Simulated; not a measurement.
C2H5S (SMILES [CH2]CS), doublet, geometry from GFN2-xTB; CCSD(T)/6-31G.

Input for the program:
Input:
```yaml
crystal:
  periodic: [false, false, false]
  atoms:
    - {symbol: C, position_ang: [1.61539525, 0.63943463, -0.03512315]}
    - {symbol: C, position_ang: [0.21878868, 0.89346518, 0.00021965]}
    - {symbol: S, position_ang: [-0.81137019, -0.79030408, 0.02102048]}
    - {symbol: H, position_ang: [-1.99136572, -0.17871072, -0.04841009]}
    - {symbol: H, position_ang: [-0.12927624, 1.36835515, 0.91318129]}
    - {symbol: H, position_ang: [-0.17336809, 1.36397293, -0.89715921]}
    - {symbol: H, position_ang: [2.16151512, 0.45934979, 0.87196639]}
    - {symbol: H, position_ang: [2.10931445, 0.43449933, -0.96648507]}
basis:
  gaussian:
    orbitals: 6-31G
magnetization: {spin_polarized: true, initial_magnetization: 1}
correlation: {method: ccsd_t}
```

The log (banner, timings and long lists left out):

```
Functional definition: HF
554 factors; integrals over basis functions are off by at most 2.8e-4 eV
mean field evaluation 1: about -12952.1239 eV, gradient 1.3e1 eV
mean field evaluation 2: about -12952.1230 eV, gradient 1.3e1 eV
mean field evaluation 4: about -12953.5479 eV, gradient 1.6e0 eV
mean field evaluation 8: about -12953.5955 eV, gradient 5.5e-4 eV
mean field evaluation 16: about -12953.5502 eV, gradient 1.6e0 eV
mean field evaluation 32: about -12953.5950 eV, gradient 9.4e-6 eV
mean field evaluation 64: about -12949.7890 eV, gradient 4.2e-2 eV
mean field -12953.59501066 eV, -476.0358363798 hartree, gradient 2.0e-6 eV, S^2 0.785828; 2 other end points of the search recorded, 0 dependent functions left out
7 core orbitals not correlated
reference -12953.59501066 eV, -476.0358363798 hartree; 10, 9 occupied and 24, 25 virtual orbitals, 554 factors
second order -5.84569873 eV of doubles, -0.00000000 eV of singles
cycle   1  -6.52800746 eV  change   -6.8e-1 eV  update   7.0e-2
cycle   2  -6.84758479 eV  change   -3.2e-1 eV  update   2.8e-2
cycle   3  -6.90473380 eV  change   -5.7e-2 eV  update   1.2e-2
cycle   4  -6.90860440 eV  change   -3.9e-3 eV  update   5.1e-3
cycle   5  -6.90917740 eV  change   -5.7e-4 eV  update   2.0e-3
cycle   6  -6.90941284 eV  change   -2.4e-4 eV  update   8.4e-4
cycle   7  -6.90953539 eV  change   -1.2e-4 eV  update   4.4e-4
cycle   8  -6.90961853 eV  change   -8.3e-5 eV  update   1.7e-4
cycle   9  -6.90959843 eV  change    2.0e-5 eV  update   5.5e-5
cycle  10  -6.90959314 eV  change    5.3e-6 eV  update   1.7e-5
perturbative correction -0.14362898 eV, -0.0052782677 hartree
Total energy: -12960.64823279 eV, -476.2950375121 hartree
```
